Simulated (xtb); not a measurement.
xtb input (GFN2-xTB):

```bash
xtb mol.xyz --gfn 2 --sp --chrg 1 --uhf 0
```
mol.xyz:
```
4

F     -0.04514898     1.56520838     0.01877883
C     -0.00856108     0.29679236     0.00356081
Cl     1.45882399    -0.42502430    -0.00382508
Cl    -1.43190004    -0.50836567    -0.00737341
```

Output:

```
-----------------------------------------------------------
     |                   =====================                   |
     |                           x T B                           |
     |                   =====================                   |
     |                         S. Grimme                         |
     |          Mulliken Center for Theoretical Chemistry        |
     |                    University of Bonn                     |
      -----------------------------------------------------------

   xtb is free software: you can redistribute it and/or modify it under
   the terms of the GNU Lesser General Public License as published by
   the Free Software Foundation, either version 3 of the License, or
   (at your option) any later version.

   xtb is distributed in the hope that it will be useful,
   but WITHOUT ANY WARRANTY; without even the implied warranty of
   MERCHANTABILITY or FITNESS FOR A PARTICULAR PURPOSE.  See the
   GNU Lesser General Public License for more details.

   Cite this work as:
   * C. Bannwarth, E. Caldeweyher, S. Ehlert, A. Hansen, P. Pracht,
     J. Seibert, S. Spicher, S. Grimme, WIREs Comput. Mol. Sci., 2020, 11,
     e01493. DOI: 10.1002/wcms.1493

   for GFN2-xTB:
   * C. Bannwarth, S. Ehlert and S. Grimme., J. Chem. Theory Comput., 2019,
     15, 1652-1671. DOI: 10.1021/acs.jctc.8b01176
   for GFN1-xTB:
   * S. Grimme, C. Bannwarth, P. Shushkov, J. Chem. Theory Comput., 2017,
     13, 1989-2009. DOI: 10.1021/acs.jctc.7b00118
   for GFN0-xTB:
   * P. Pracht, E. Caldeweyher, S. Ehlert, S. Grimme, ChemRxiv, 2019, preprint.
     DOI: 10.26434/chemrxiv.8326202.v1
   for GFN-FF:
   * S. Spicher and S. Grimme, Angew. Chem. Int. Ed., 2020, 59, 15665-15673.
     DOI: 10.1002/anie.202004239

   for ALPB and GBSA implicit solvation:
   * S. Ehlert, M. Stahn, S. Spicher, S. Grimme, J. Chem. Theory Comput.,
     2021, 17, 4250-4261. DOI: 10.1021/acs.jctc.1c00471

   for ddCOSMO and CPCM-X implicit solvation:
   * M. Stahn, S. Ehlert, S. Grimme, J. Phys. Chem. A,
     2023, XX, XXXX-XXXX. DOI: 10.1021/acs.jpca.3c04382

   for DFT-D4:
   * E. Caldeweyher, C. Bannwarth and S. Grimme, J. Chem. Phys., 2017,
     147, 034112. DOI: 10.1063/1.4993215
   * E. Caldeweyher, S. Ehlert, A. Hansen, H. Neugebauer, S. Spicher,
     C. Bannwarth and S. Grimme, J. Chem. Phys., 2019, 150, 154122.
     DOI: 10.1063/1.5090222
   * E. Caldeweyher, J.-M. Mewes, S. Ehlert and S. Grimme, Phys. Chem. Chem. Phys.
     2020, 22, 8499-8512. DOI: 10.1039/D0CP00502A

   for sTDA-xTB:
   * S. Grimme and C. Bannwarth, J. Chem. Phys., 2016, 145, 054103.
     DOI: 10.1063/1.4959605

   in the mass-spec context:
   * V. Asgeirsson, C. Bauer and S. Grimme, Chem. Sci., 2017, 8, 4879.
[...]
                  HL-Gap            0.1106129 Eh            3.0099 eV
             Fermi-level           -0.6613261 Eh          -17.9956 eV

 SCC (total)                   0 d,  0 h,  0 min,  0.006 sec
 SCC setup                      ...        0 min,  0.000 sec (  2.613%)
 Dispersion                     ...        0 min,  0.000 sec (  0.811%)
 classical contributions        ...        0 min,  0.000 sec (  0.447%)
 integral evaluation            ...        0 min,  0.001 sec ( 15.408%)
 iterations                     ...        0 min,  0.003 sec ( 56.111%)
 molecular gradient             ...        0 min,  0.001 sec ( 21.698%)
 printout                       ...        0 min,  0.000 sec (  2.619%)

         :::::::::::::::::::::::::::::::::::::::::::::::::::::
         ::                     SUMMARY                     ::
         :::::::::::::::::::::::::::::::::::::::::::::::::::::
         :: total energy             -15.412313275339 Eh    ::
         :: gradient norm              0.029634678314 Eh/a0 ::
         :: HOMO-LUMO gap              3.009930070997 eV    ::
         ::.................................................::
         :: SCC energy               -15.455093782159 Eh    ::
         :: -> isotropic ES            0.152887667933 Eh    ::
         :: -> anisotropic ES         -0.002381893129 Eh    ::
         :: -> anisotropic XC         -0.007938407492 Eh    ::
         :: -> dispersion             -0.002171223284 Eh    ::
         :: repulsion energy           0.042780506820 Eh    ::
         :: add. restraining           0.000000000000 Eh    ::
         :: total charge               1.000000000000 e     ::
         :::::::::::::::::::::::::::::::::::::::::::::::::::::

           -------------------------------------------------
          |                Property Printout                |
           -------------------------------------------------

    * Orbital Energies and Occupations

         #    Occupation            Energy/Eh            Energy/eV
      -------------------------------------------------------------
         1        2.0000           -1.3272330             -36.1158
         2        2.0000           -1.3246238             -36.0448
         3        2.0000           -1.1553762             -31.4394
         4        2.0000           -0.9302771             -25.3141
         5        2.0000           -0.8748285             -23.8053
         6        2.0000           -0.8709098             -23.6987
         7        2.0000           -0.8681419             -23.6233
         8        2.0000           -0.7827886             -21.3008
         9        2.0000           -0.7712809             -20.9876
        10        2.0000           -0.7302282             -19.8705
        11        2.0000           -0.7266000             -19.7718
        12        2.0000           -0.7166325             -19.5006 (HOMO)
Note: The following floating-point exceptions are signalling: IEEE_DENORMAL
normal termination of xtb
        13                         -0.6060196             -16.4906 (LUMO)
        14                         -0.4462403             -12.1428
        15                         -0.3682729             -10.0212
        16                         -0.2942961              -8.0082
        17                         -0.2793075              -7.6003
        18                         -0.2767017              -7.5294
        19                         -0.2760346              -7.5113
        20                         -0.2758301              -7.5057
        21                         -0.2755503              -7.4981
        22                         -0.2753814              -7.4935
        23                         -0.2441548              -6.6438
       ...                                ...                  ...
        26                          0.0555303               1.5111
      -------------------------------------------------------------
                  HL-Gap            0.1106129 Eh            3.0099 eV
             Fermi-level           -0.6613261 Eh          -17.9956 eV

     #   Z          covCN         q      C6AA      α(0)
     1   9 F        0.886     0.028     9.127     3.569
     2   6 C        2.571     0.352    21.068     7.504
     3  17 Cl       1.096     0.310    90.394    14.546
     4  17 Cl       1.096     0.310    90.394    14.546

 Mol. C6AA /au·bohr⁶  :        703.937049
 Mol. C8AA /au·bohr⁸  :      25471.599895
 Mol. α(0) /au        :         40.164758

Wiberg/Mayer (AO) data.
largest (>0.10) Wiberg bond orders for each atom

 ---------------------------------------------------------------------------
     #   Z sym  total        # sym  WBO       # sym  WBO       # sym  WBO
 ---------------------------------------------------------------------------
     1   9 F    1.438 --     2 C    1.181     3 Cl   0.128     4 Cl   0.128
     2   6 C    3.918 --     3 Cl   1.368     4 Cl   1.368     1 F    1.181
     3  17 Cl   1.711 --     2 C    1.368     4 Cl   0.214     1 F    0.128
     4  17 Cl   1.711 --     2 C    1.368     3 Cl   0.214     1 F    0.128
 ---------------------------------------------------------------------------

Topologies differ in total number of bonds
Writing topology from bond orders to xtbtopo.mol

molecular dipole:
                 x           y           z       tot (Debye)
 q only:        0.008      -0.269      -0.003
   full:        0.018      -0.616      -0.007       1.568
molecular quadrupole (traceless):
                xx          xy          yy          xz          yz          zz
 q only:        4.212       0.164      -1.478       0.008       0.015      -2.734
  q+dip:        7.453       0.327      -3.878       0.014      -0.003      -3.575
   full:        7.435       0.342      -4.420       0.013      -0.017      -3.015

           -------------------------------------------------
          | TOTAL ENERGY              -15.412313275339 Eh   |
          | GRADIENT NORM               0.029634678314 Eh/α |
          | HOMO-LUMO GAP               3.009930070997 eV   |
           -------------------------------------------------

------------------------------------------------------------------------
------------------------------------------------------------------------
 total:
 SCF:
```
